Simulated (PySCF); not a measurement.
C$_{4}$H$_{11}$BO (SMILES CCB(C)OC), singlet, geometry from GFN2-xTB. Base run: HF/6-31G (PySCF).

PySCF was given this input:
```python
from pyscf import gto, scf, solvent

mol = gto.M(
    atom='''
B     0.24907311    0.18652061    0.29945108
C     0.51533414    1.59577966    0.98336137
H     1.29932840    1.54043026    1.73274931
H    -0.38249355    1.97487358    1.46587421
H     0.80789007    2.34120350    0.24757625
C    -0.85685568   -0.01715950   -0.84238261
C    -1.65087982    1.22463662   -1.24481803
H    -1.56286402   -0.79002525   -0.51969050
H    -0.37330441   -0.42394892   -1.73714513
H    -0.98623378    1.99783083   -1.62203779
H    -2.18937328    1.62757540   -0.39068483
H    -2.37477369    0.98798943   -2.02328305
O     1.00914139   -0.82599734    0.73765029
C     0.93701126   -2.14905557    0.26934258
H     1.15585706   -2.19814145   -0.80078071
H     1.67671236   -2.73626202    0.81552816
H    -0.05690120   -2.57135696    0.44041657
''',
    basis='6-31g',
    verbose=4,
)

mf = scf.RHF(mol)
mf.kernel()
```

Variants of this job, named by their change:

| change | ΔE vs base (kJ/mol) | dipole (D) | HOMO-LUMO gap (eV) |
|---|---|---|---|
| base | 0.00 | 1.94 | 15.94 |
| model = IEF-PCM; solvent = acetonitrile | -15.50 | 2.39 | 15.98 |
| model = IEF-PCM; solvent = dichloromethane | -13.27 | 2.32 | 15.98 |
| model = IEF-PCM; solvent = 2-propanol; lebedev_order = 41 | -14.91 | 2.37 | 15.98 |
| model = C-PCM; solvent = 2-propanol | -15.38 | 2.38 | 15.99 |
| model = IEF-PCM; solvent = methanol | -15.43 | 2.39 | 15.98 |
| model = IEF-PCM; solvent = 2-propanol; vdw_scale = 1.0 | -28.8 | 2.51 | 16.02 |
| model = IEF-PCM; solvent = 2-propanol; r_probe = 0.5 | ___ | ___ | ___ |
| model = IEF-PCM; solvent = 2-propanol; vdw_scale = 1.1 | -20.52 | 2.44 | 16.00 |
| model = ddCOSMO; solvent = 2-propanol | ___ | 2.32 | 15.99 |
| model = SS(V)PE; solvent = 2-propanol | -14.54 | 2.35 | 15.98 |
| model = IEF-PCM; solvent = tetrahydrofuran | ___ | ___ | 15.98 |

**Question.** Some entries are withheld; supply them.

**Answer.** 
- model = IEF-PCM; solvent = 2-propanol; r_probe = 0.5, ΔE vs base (kJ/mol): -5.80
- model = IEF-PCM; solvent = 2-propanol; r_probe = 0.5, dipole (D): 2.20
- model = IEF-PCM; solvent = 2-propanol; r_probe = 0.5, HOMO-LUMO gap (eV): 15.96
- model = ddCOSMO; solvent = 2-propanol, ΔE vs base (kJ/mol): -11.61
- model = IEF-PCM; solvent = tetrahydrofuran, ΔE vs base (kJ/mol): -12.72
- model = IEF-PCM; solvent = tetrahydrofuran, dipole (D): 2.30

The base is the gas phase, so ΔE is the electrostatic part of solvation at a fixed geometry, without cavity and dispersion terms.
